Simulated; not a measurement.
Cu(PH3)(OMe) (CH₆CuOP). Total charge 0; singlet. Geometry relaxed at PBE0-D4/def2-SVP.

```xyz
10

Cu   -0.144    0.045   -0.524
P     0.757    1.537   -1.779
H     0.781    2.886   -1.337
H     0.253    1.772   -3.086
H     2.132    1.429   -2.121
O    -0.934   -1.213    0.459
C    -0.748   -1.529    1.779
H     0.286   -1.869    2.030
H    -1.416   -2.363    2.088
H    -0.968   -0.696    2.489
```

Question: Estimate the harmonic wavenumbers at RKS PBE0-D4/def2-SVP (unscaled). Is this a minimum?

Answer: 30, 74, 79, 125, 187, 320, 451, 459, 569, 1016, 1114, 1120, 1174, 1187, 1232, 1467, 1471, 1485, 2456, 2463, 2466, 2899, 2935, 2977 cm⁻¹. Yes, no mode is imaginary beyond noise. Zero-point energy 178.0 kJ/mol. Hardware: 4 threads of AMD EPYC 7571 on a shared host. Wall time 2.5 min.
